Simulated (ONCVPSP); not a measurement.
PBE ONCV dataset for palladium, scalar-relativistic all-electron reference.

```
Element                 : Pd (Z = 46)
Generator               : ONCVPSP 4.0.1
Type                    : optimised norm-conserving Vanderbilt (ONCV)
Functional              : PBE
Relativity              : scalar-relativistic
Frozen core             : [Ar] 3d10
Valence charge          : 18
Reference configuration : 4s2 4p6 4d9 5s1
Partial waves           : 4s+5s: rc 1.35 bohr, ncon 5, nbas 8, qcut 8.9 1/bohr, 2 projectors; 4p: rc 0.40 bohr, ncon 4, nbas 8, qcut 16.6 1/bohr, 2 projectors, debl 1.9 Ha; 4d: rc 1.35 bohr, ncon 4, nbas 8, qcut 8.1 1/bohr, 3 projectors, debl 1.8 Ha
Local potential         : polynomial inside 0.35 bohr (lpopt 4, dvloc0 1 Ha)
Core correction         : Teter function, fcfact 3.5, rcfact 1.2
```

All-electron outer shells of the reference configuration (PBE, scalar-relativistic, ld1.x):

```
shell  level (eV)  outermost node (bohr)  outermost maximum (bohr)
   3d     -329.06                      –                      0.28
   4s      -88.72                   0.45                      0.85
   4p      -54.47                   0.46                      0.91
   4d       -6.69                   0.45                      1.09
   5s       -4.35                   1.15                      2.58
```

(1) Does the generator finish with these settings?

Results:

(1) No. ONCVPSP 4.0.1 stopped with "oncvpsp: lschvkbb ERROR 2 1 100": the bound-state solver with the separable projectors failed. The 4p radius of 0.40 bohr lies inside the outermost node of the all-electron wave at 0.46 bohr.

Timing: the ONCVPSP run behind this lasted 2.1 s of wall time on one thread (processor not recorded).
